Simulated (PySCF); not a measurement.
These are PBE0-D3(BJ)/def2-TZVP in PySCF values and carry that method's errors.

```python
import json, numpy as np
from pyscf import gto, dft
from fastk import lowrank_exchange
atoms = """
F      1.488036     0.074822     1.036805
C      0.686284     0.104236    -0.094475
C     -0.589891    -0.601911    -0.059206
C     -0.643342     0.694878     0.012569
H      1.330882     0.178814    -0.966376
H     -1.095804    -1.553064    -0.060480
H     -1.225057     1.595735     0.115768
"""
def scf(charge, spin, dm0=None):
    mol = gto.M(atom=atoms, basis='def2-tzvp', ecp={}, charge=charge, spin=spin, verbose=4, max_memory=5040)
    mf = dft.KS(mol, xc='pbe0').density_fit(auxbasis="def2-universal-jkfit")
    mf.disp = 'd3bj'
    mf.grids.level = 3
    mf.conv_tol = 1e-8
    mf.max_cycle = 60
    mf.kernel(dm0)
    if not mf.converged:
        mf = mf.newton().run(mf.mo_coeff, mf.mo_occ).undo_soscf()
    return mf
mf = scf(0, 0)
lowrank_exchange(mf)  # same exchange matrices as the stock routine, built faster for response steps
e, occ = np.ravel(mf.mo_energy), np.ravel(mf.mo_occ)
ev = 27.211386245988
occupied, empty = np.sort(e[occ > 0]) * ev, np.sort(e[occ == 0]) * ev
print("highest occupied levels (eV):", np.round(occupied[-6:], 3))
print("lowest empty levels (eV):", np.round(empty[:6], 3))
res = dict(converged=bool(mf.converged), energy=mf.e_tot, dispersion=float(mf.get_dispersion()) if mf.do_disp() else 0.0, nlc=bool(mf.do_nlc()), nao=mf.mol.nao, cycles=mf.cycles,
           occupied=occupied[-8:].tolist(), empty=empty[:8].tolist(), dipole=mf.dip_moment().tolist(), s2=float(mf.spin_square()[0]),
           mulliken=mf.mulliken_pop(verbose=3)[1].tolist(), meta_lowdin=mf.mulliken_meta(verbose=3)[1].tolist())
mf.grids = dft.gen_grid.Grids(mf.mol).set(level=1).build()  # coarser grid for the response steps
for singlet, n in ((True, 6), (False, 3)):
    td = mf.TDA(); td.singlet = singlet; td.nstates = n; td.conv_tol = 1e-4; td.kernel(); td.analyze(verbose=3)
    res["singlets" if singlet else "triplets"] = dict(e=(td.e * ev).tolist(), converged=np.ravel(td.converged).tolist(), f=td.oscillator_strength().tolist() if singlet else None)
dm = mf.make_rdm1()
res["vertical"] = []
for charge, spin in [(1, 1)]:
    ion = scf(charge, spin, np.array([dm / 2, dm / 2]) if dm.ndim == 2 else dm.sum(0))
    res["vertical"].append(dict(charge=charge, spin=spin, energy=ion.e_tot, converged=bool(ion.converged), s2=float(ion.spin_square()[0]), homo=float(np.ravel(ion.mo_energy)[np.ravel(ion.mo_occ) > 0].max() * ev)))
json.dump(res, open("result.json", "w"))
```

Output (fastk is a local helper that only speeds up exchange builds; the second block of atomic charges is the meta-Löwdin one):

```
nuclear repulsion = 107.562109527223
number of shells = 56
number of NR pGTOs = 208
number of NR cGTOs = 142
basis = def2-tzvp
ecp = {}

******** <class 'pyscf.df.df_jk.DFRKS'> ********
method = DFRKS
initial guess = minao
damping factor = 0
level_shift factor = 0
DIIS = <class 'pyscf.scf.diis.CDIIS'>
diis_start_cycle = 1
diis_space = 8
diis_damp = 0
SCF conv_tol = 1e-08
SCF conv_tol_grad = None
SCF max_cycles = 60
direct_scf = False
XC library pyscf.dft.libxc version 7.1.2
    S. Lehtola, C. Steigemann, M. J. T. Oliveira, and M. A. L. Marques,  SoftwareX 7, 1–5 (2018)
XC functionals = pbe0
    C. Adamo and V. Barone,  J. Chem. Phys. 110, 6158 (1999)
    M. Ernzerhof and G. E. Scuseria,  J. Chem. Phys. 110, 5029 (1999)
radial grids:
    Treutler-Ahlrichs [JCP 102, 346 (1995); DOI:10.1063/1.469408] (M4) radial grids

becke partition: Becke, JCP 88, 2547 (1988); DOI:10.1063/1.454033
grids dens level: 3
symmetrized grids: False
small_rho_cutoff = 0
Initial guess from minao.
tot grids = 86040
******** <class 'pyscf.df.df.DF'> ********
auxbasis = def2-universal-jkfit
Calc dispersion correction with DFTD3.
Parameters: xc=pbe0, version=d3bj, atm=False
init E= -216.335785121475
  HOMO = -0.327168074377066  LUMO = -0.0694980087266686  gap/eV = 7.01156
cycle= 1 E= -215.678958959182  delta_E= 0.657  |g|= 0.493  |ddm|=  2.1
  HOMO = -0.24050711300335  LUMO = 0.00650193819360823  gap/eV = 6.72146
cycle= 2 E= -215.647625586808  delta_E= 0.0313  |g|= 0.708  |ddm|= 1.06
  HOMO = -0.303680724502809  LUMO = -0.00652168018670451  gap/eV = 8.08611
cycle= 3 E= -215.720835744285  delta_E= -0.0732  |g|= 0.069  |ddm|= 0.704
  HOMO = -0.31143437480811  LUMO = -0.0165841570700209  gap/eV = 8.02328
cycle= 4 E= -215.721662107906  delta_E= -0.000826  |g|= 0.0259  |ddm|= 0.0611
  HOMO = -0.30927617501892  LUMO = -0.0120699671919944  gap/eV = 8.08739
cycle= 5 E= -215.721815219843  delta_E= -0.000153  |g|= 0.00379  |ddm|= 0.0245
  HOMO = -0.309209147453896  LUMO = -0.0125293182901061  gap/eV = 8.07307
cycle= 6 E= -215.721818069195  delta_E= -2.85e-06  |g|= 0.00152  |ddm|= 0.00451
  HOMO = -0.309405847414172  LUMO = -0.0125468395516144  gap/eV = 8.07795
cycle= 7 E= -215.721818569453  delta_E= -5e-07  |g|= 0.000268  |ddm|= 0.00136
  HOMO = -0.309371047117554  LUMO = -0.012542928758684  gap/eV = 8.07710
cycle= 8 E= -215.721818585613  delta_E= -1.62e-08  |g|= 5.2e-05  |ddm|= 0.000289
  HOMO = -0.309373326082457  LUMO = -0.0125425929037597  gap/eV = 8.07718
cycle= 9 E= -215.721818586331  delta_E= -7.18e-10  |g|= 6.6e-06  |ddm|= 0.000108
  HOMO = -0.3093735288007  LUMO = -0.0125430044180455  gap/eV = 8.07717
Extra cycle  E= -215.721818586339  delta_E= -8.07e-12  |g|= 4.12e-06  |ddm|= 1.19e-05
converged SCF energy = -215.721818586339
highest occupied levels (eV): [-14.099 -12.242 -11.668  -9.704  -8.511  -8.418]
lowest empty levels (eV): [-0.341  2.143  2.23   2.52   3.717  4.16 ]
Calc dispersion correction with DFTD3.
Parameters: xc=pbe0, version=d3bj, atm=False
Dipole moment(X, Y, Z, Debye): -1.80408,  0.00188, -1.37936
 ** Mulliken atomic charges  **
charge of    0F =     -0.23742
charge of    1C =      0.04210
charge of    2C =     -0.12017
charge of    3C =     -0.12014
charge of    4H =      0.09897
charge of    5H =      0.16832
charge of    6H =      0.16833
 ** Mulliken atomic charges  **
charge of    0F =     -0.34091
charge of    1C =      0.17583
charge of    2C =     -0.12097
charge of    3C =     -0.12094
charge of    4H =      0.10644
charge of    5H =      0.15027
charge of    6H =      0.15027
tot grids = 28256

******** <class 'pyscf.tdscf.rks.TDA'> for <class 'pyscf.df.df_jk.DFRKS'> ********
nstates = 6 singlet
deg_eia_thresh = 1.000e-03
wfnsym = None
conv_tol = 0.0001
eigh lindep = 1e-12
eigh level_shift = 0
eigh max_cycle = 100

Excitation energies (eV)
[6.23696964 7.16412766 7.99894163 9.23104904 9.29668072 9.37550798]

** Singlet excitation energies and oscillator strengths **
Excited State   1:      6.23697 eV    198.79 nm  f=0.0015
Excited State   2:      7.16413 eV    173.06 nm  f=0.0237
Excited State   3:      7.99894 eV    155.00 nm  f=0.0808
Excited State   4:      9.23105 eV    134.31 nm  f=0.0202
Excited State   5:      9.29668 eV    133.36 nm  f=0.1240
Excited State   6:      9.37551 eV    132.24 nm  f=0.0037

******** <class 'pyscf.tdscf.rks.TDA'> for <class 'pyscf.df.df_jk.DFRKS'> ********
nstates = 3 triplet
deg_eia_thresh = 1.000e-03
wfnsym = None
conv_tol = 0.0001
eigh lindep = 1e-12
eigh level_shift = 0
eigh max_cycle = 100

Excitation energies (eV)
[4.76555302 5.7222934  6.9364197 ]

** Triplet excitation energies and oscillator strengths **
Excited State   1:      4.76555 eV    260.17 nm  f=0.0000
Excited State   2:      5.72229 eV    216.67 nm  f=0.0000
Excited State   3:      6.93642 eV    178.74 nm  f=0.0000

nuclear repulsion = 107.562109527223
number of shells = 56
number of NR pGTOs = 208
number of NR cGTOs = 142
basis = def2-tzvp
ecp = {}

******** <class 'pyscf.df.df_jk.DFUKS'> ********
method = DFUKS
initial guess = minao
damping factor = 0
level_shift factor = 0
DIIS = <class 'pyscf.scf.diis.CDIIS'>
diis_start_cycle = 1
diis_space = 8
diis_damp = 0
SCF conv_tol = 1e-08
SCF conv_tol_grad = None
SCF max_cycles = 60
direct_scf = False
number electrons alpha = 15  beta = 14
XC library pyscf.dft.libxc version 7.1.2
    S. Lehtola, C. Steigemann, M. J. T. Oliveira, and M. A. L. Marques,  SoftwareX 7, 1–5 (2018)
XC functionals = pbe0
    C. Adamo and V. Barone,  J. Chem. Phys. 110, 6158 (1999)
    M. Ernzerhof and G. E. Scuseria,  J. Chem. Phys. 110, 5029 (1999)
radial grids:
    Treutler-Ahlrichs [JCP 102, 346 (1995); DOI:10.1063/1.469408] (M4) radial grids

becke partition: Becke, JCP 88, 2547 (1988); DOI:10.1063/1.454033
grids dens level: 3
symmetrized grids: False
small_rho_cutoff = 0
tot grids = 86040
******** <class 'pyscf.df.df.DF'> ********
auxbasis = def2-universal-jkfit
Calc dispersion correction with DFTD3.
Parameters: xc=pbe0, version=d3bj, atm=False
init E= -215.721818586339
  alpha nocc = 15  HOMO = -0.30937354653699  LUMO = -0.0125425621607356
  beta  nocc = 14  HOMO = -0.312761486265097  LUMO = -0.309373546536986

WARN: HOMO -0.30937354653699 >= LUMO -0.309373546536986

cycle= 1 E= -215.271697937974  delta_E= 0.45  |g|= 0.294  |ddm|= 0.603
  alpha nocc = 15  HOMO = -0.652314354616042  LUMO = -0.318819353584367
  beta  nocc = 14  HOMO = -0.646807420073657  LUMO = -0.590480296920607
  HOMO = -0.646807420074  LUMO = -0.590480296921  gap/eV = 1.53274
cycle= 2 E= -215.277305004635  delta_E= -0.00561  |g|= 0.323  |ddm|= 0.58
  alpha nocc = 15  HOMO = -0.604552491123485  LUMO = -0.28675755024765
  beta  nocc = 14  HOMO = -0.600196390222479  LUMO = -0.512438262766342
  HOMO = -0.600196390222  LUMO = -0.512438262766  gap/eV = 2.38802
cycle= 3 E= -215.31612523898  delta_E= -0.0388  |g|= 0.0748  |ddm|= 0.217
  alpha nocc = 15  HOMO = -0.589917774013241  LUMO = -0.270625398208164
  beta  nocc = 14  HOMO = -0.58581278451511  LUMO = -0.502085281115409
  HOMO = -0.585812784515  LUMO = -0.502085281115  gap/eV = 2.27834
cycle= 4 E= -215.3177148685  delta_E= -0.00159  |g|= 0.0431  |ddm|= 0.061
  alpha nocc = 15  HOMO = -0.588856695979107  LUMO = -0.269288562955328
  beta  nocc = 14  HOMO = -0.585024927458136  LUMO = -0.498886051448231
  HOMO = -0.585024927458  LUMO = -0.498886051448  gap/eV = 2.34396
cycle= 5 E= -215.318327490215  delta_E= -0.000613  |g|= 0.00966  |ddm|= 0.0248
  alpha nocc = 15  HOMO = -0.590022018735915  LUMO = -0.270970804771924
  beta  nocc = 14  HOMO = -0.586284072989635  LUMO = -0.498231995927725
  HOMO = -0.58628407299  LUMO = -0.498231995928  gap/eV = 2.39602
cycle= 6 E= -215.318370021681  delta_E= -4.25e-05  |g|= 0.00225  |ddm|= 0.00726
  alpha nocc = 15  HOMO = -0.589901133877166  LUMO = -0.270876472771828
  beta  nocc = 14  HOMO = -0.586190181045708  LUMO = -0.498207506835943
  HOMO = -0.586190181046  LUMO = -0.498207506836  gap/eV = 2.39413
cycle= 7 E= -215.318373872448  delta_E= -3.85e-06  |g|= 0.000985  |ddm|= 0.00275
  alpha nocc = 15  HOMO = -0.589940981199288  LUMO = -0.270874926450158
  beta  nocc = 14  HOMO = -0.586226242751582  LUMO = -0.498228684589879
  HOMO = -0.586226242752  LUMO = -0.49822868459  gap/eV = 2.39454
cycle= 8 E= -215.318375609369  delta_E= -1.74e-06  |g|= 0.000564  |ddm|= 0.00212
  alpha nocc = 15  HOMO = -0.589945610759418  LUMO = -0.270871032576633
  beta  nocc = 14  HOMO = -0.586225278724246  LUMO = -0.498229140576314
  HOMO = -0.586225278724  LUMO = -0.498229140576  gap/eV = 2.39450
cycle= 9 E= -215.318376503609  delta_E= -8.94e-07  |g|= 0.000423  |ddm|= 0.00115
  alpha nocc = 15  HOMO = -0.589943615653091  LUMO = -0.270856819956034
  beta  nocc = 14  HOMO = -0.586214648225162  LUMO = -0.498220438145243
  HOMO = -0.586214648225  LUMO = -0.498220438145  gap/eV = 2.39444
cycle= 10 E= -215.318378196904  delta_E= -1.69e-06  |g|= 0.000425  |ddm|= 0.00217
  alpha nocc = 15  HOMO = -0.589935388309978  LUMO = -0.270859209385002
  beta  nocc = 14  HOMO = -0.586212722341116  LUMO = -0.498214697463858
  HOMO = -0.586212722341  LUMO = -0.498214697464  gap/eV = 2.39455
cycle= 11 E= -215.318377065045  delta_E= 1.13e-06  |g|= 0.000421  |ddm|= 0.00144
  alpha nocc = 15  HOMO = -0.589919417200257  LUMO = -0.270901392989131
  beta  nocc = 14  HOMO = -0.586259615365687  LUMO = -0.498223993163084
  HOMO = -0.586259615366  LUMO = -0.498223993163  gap/eV = 2.39557
cycle= 12 E= -215.318370538046  delta_E= 6.53e-06  |g|= 0.000354  |ddm|= 0.00984
  alpha nocc = 15  HOMO = -0.589822877016484  LUMO = -0.270869116565351
  beta  nocc = 14  HOMO = -0.586270988498612  LUMO = -0.4981530305541
  HOMO = -0.586270988499  LUMO = -0.498153030554  gap/eV = 2.39781
cycle= 13 E= -215.318364239705  delta_E= 6.3e-06  |g|= 0.000356  |ddm|= 0.0163
  alpha nocc = 15  HOMO = -0.589839611738064  LUMO = -0.270879938995883
  beta  nocc = 14  HOMO = -0.586284055988834  LUMO = -0.498165072150318
  HOMO = -0.586284055989  LUMO = -0.49816507215  gap/eV = 2.39784
cycle= 14 E= -215.318363327267  delta_E= 9.12e-07  |g|= 0.000209  |ddm|= 0.00679
  alpha nocc = 15  HOMO = -0.589887876152524  LUMO = -0.270890120804641
  beta  nocc = 14  HOMO = -0.586225167599622  LUMO = -0.498228157947338
  HOMO = -0.5862251676  LUMO = -0.498228157947  gap/eV = 2.39452
cycle= 15 E= -215.31836348782  delta_E= -1.61e-07  |g|= 0.000109  |ddm|= 0.00166
  alpha nocc = 15  HOMO = -0.589889786224383  LUMO = -0.27085816647363
  beta  nocc = 14  HOMO = -0.586172973401872  LUMO = -0.498263280183956
  HOMO = -0.586172973402  LUMO = -0.498263280184  gap/eV = 2.39214
cycle= 16 E= -215.318363255875  delta_E= 2.32e-07  |g|= 4.4e-05  |ddm|= 0.00445
  alpha nocc = 15  HOMO = -0.589882437368697  LUMO = -0.270858999099243
  beta  nocc = 14  HOMO = -0.586190562070595  LUMO = -0.498246717173924
  HOMO = -0.586190562071  LUMO = -0.498246717174  gap/eV = 2.39307
cycle= 17 E= -215.318363255989  delta_E= -1.14e-10  |g|= 1.59e-05  |ddm|= 0.000229
  alpha nocc = 15  HOMO = -0.589884338604229  LUMO = -0.270859325414779
  beta  nocc = 14  HOMO = -0.586188940794834  LUMO = -0.498246441046792
  HOMO = -0.586188940795  LUMO = -0.498246441047  gap/eV = 2.39304
Extra cycle  E= -215.318363255915  delta_E= 7.4e-11  |g|= 2.85e-05  |ddm|= 2.68e-05
converged SCF energy = -215.318363255915  <S^2> = 0.75356652  2S+1 = 2.0035633
```

Cost: very roughly 70 core-seconds.
